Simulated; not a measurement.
The numbers below are computed, except where a source is named.
Species: neutral argon. Configuration: [Ar]. Level of theory: scalar-relativistic Kohn-Sham, PBE, spin-polarised, spherical densities, finite nucleus; Fermi nuclear charge, rms radius 3.4274 fm (a radial shooting solver on a logarithmic mesh with Libxc functionals).

Unscreened Slater integrals over Kohn-Sham orbitals (hartree). They are taken over the spin-up orbitals.

\begin{tabular}{lr}
integral & value \\ \hline
F0(3p,3p) & 0.54722 \\
F2(3p,3p) & 0.26940 \\
F0(3p,3s) & 0.58979 \\
G1(3p,3s) & 0.38425 \\
F0(3p,2p) & 0.75809 \\
F2(3p,2p) & 0.12381 \\
G0(3p,2p) & 0.047996 \\
G2(3p,2p) & 0.048312 \\
F0(3s,3s) & 0.64240 \\
F0(3s,2p) & 0.85997 \\
G1(3s,2p) & 0.062696 \\
F0(2p,2p) & 2.4331 \\
F2(2p,2p) & 1.1319 \\
\end{tabular}

Cost: the calculation behind this took 6 s of wall time on one thread (processor not recorded).
